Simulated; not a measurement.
Values are calculated unless marked as measured or tabulated.
Mg II, 11 electrons, occupied as [Ne] 3p(1/2: 1, 3/2: 0) (not the ground configuration). Level of theory: Dirac Kohn-Sham, PBE, spin-unpolarised, spherical densities, finite nucleus; Fermi nuclear charge, rms radius 3.057 fm (a radial shooting solver on a logarithmic mesh with Libxc functionals).

Unscreened Slater integrals over Kohn-Sham orbitals (cm^-1). Large and small components are both included. Empty in this configuration: 3p3/2.

\begin{tabular}{lr}
integral & value \\ \hline
F0(3p1/2,3p1/2) & 57614 \\
F0(3p1/2,2p3/2) & 78108 \\
G2(3p1/2,2p3/2) & 3928.6 \\
F0(3p1/2,2p1/2) & 78127 \\
G0(3p1/2,2p1/2) & 4252.6 \\
F0(3p1/2,2s1/2) & 77839 \\
G1(3p1/2,2s1/2) & 3421.3 \\
F0(3p1/2,3p3/2) & 57567 \\
G2(3p1/2,3p3/2) & 29577 \\
F0(2p3/2,2p3/2) & 295620 \\
F2(2p3/2,2p3/2) & 133560 \\
F0(2p3/2,2p1/2) & 296120 \\
G2(2p3/2,2p1/2) & 133660 \\
F0(2p3/2,2s1/2) & 289640 \\
G1(2p3/2,2s1/2) & 174020 \\
F0(2p3/2,3p3/2) & 77991 \\
F2(2p3/2,3p3/2) & 10151 \\
G0(2p3/2,3p3/2) & 4250.9 \\
G2(2p3/2,3p3/2) & 3933.9 \\
F0(2p1/2,2p1/2) & 296620 \\
F0(2p1/2,2s1/2) & 290080 \\
G1(2p1/2,2s1/2) & 174110 \\
F0(2p1/2,3p3/2) & 78010 \\
G2(2p1/2,3p3/2) & 3931.1 \\
F0(2s1/2,2s1/2) & 286710 \\
F0(2s1/2,3p3/2) & 77723 \\
G1(2s1/2,3p3/2) & 3438.3 \\
F0(3p3/2,3p3/2) & 57522 \\
F2(3p3/2,3p3/2) & 29558 \\
\end{tabular}

Time and hardware: the run behind this took 0.08 s of wall time on one thread (processor not recorded).
